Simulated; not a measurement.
All-electron atom: neutral molybdenum in [Kr] 4d5 5s1.

Method: scalar-relativistic Kohn-Sham, BLYP, spin-polarised, spherical densities, finite nucleus; open shells are filled with parallel spins first (spin-orbit coupling, left out, can overturn this in heavy ions); Fermi nuclear charge, rms radius 4.4091 fm; computed with a radial shooting solver on a logarithmic mesh with Libxc functionals.

Energy parts (eV):
| part | energy |
|---|---|
| total | -110185.286 |
| kinetic | 113612.920 |
| electron-nucleus | -265554.739 |
| Hartree | 45135.174 |
| exchange-correlation | -3378.641 |

Orbitals (lengths in bohr, moments of r in powers of bohr; <r^-3> diverges for s and p1/2):
| orbital | occ. | eigenvalue (eV) | <r^-3> | <r^2> |
|---|---|---|---|---|
| 1s up | 1 | -19824.92 | - | 0.001669 |
| 1s down | 1 | -19824.91 | - | 0.001669 |
| 2s up | 1 | -2799.406 | - | 0.02785 |
| 2s down | 1 | -2798.926 | - | 0.02785 |
| 2p up | 3 | -2502.849 | 2552 | 0.02192 |
| 2p down | 3 | -2502.486 | 2553 | 0.02192 |
| 3s up | 1 | -475.5212 | - | 0.2109 |
| 3s down | 1 | -475.2462 | - | 0.2109 |
| 3p up | 3 | -378.3936 | 424.7 | 0.2160 |
| 3p down | 3 | -378.0874 | 424.5 | 0.2159 |
| 3d up | 5 | -220.3080 | 56.39 | 0.2077 |
| 3d down | 5 | -219.8491 | 56.37 | 0.2074 |
| 4s up | 1 | -64.6340 | - | 1.397 |
| 4s down | 1 | -62.1151 | - | 1.382 |
| 4p up | 3 | -38.8560 | 60.00 | 1.769 |
| 4p down | 3 | -36.1229 | 61.26 | 1.755 |
| 5s up | 1 | -4.3971 | - | 14.00 |
| 4d up | 5 | -4.2565 | 3.568 | 4.894 |
| 5p up | 0 | -1.1186 | 2.639 | 32.17 |

The highest occupied level is 4d up at -4.257 eV. The density falls to 0.001 e/bohr^3 at r = 4.65 bohr. The electron density at the nucleus is 9.272e+04 e/bohr^3 (large components only). Summed over all electrons, <r^2> = 55.80 bohr^2, which gives a Langevin (diamagnetic) susceptibility term of -44.2 x 10^-6 cm^3/mol. Spin moment in Bohr magnetons: 6. The spin density at the nucleus is 8.47 e/bohr^3 (1s 0.03, 2s -0.80, 3s 0.47, 4s -2.59, 5s 11.36).

Cost: the run behind this took 0.23 s on one thread (processor not recorded).
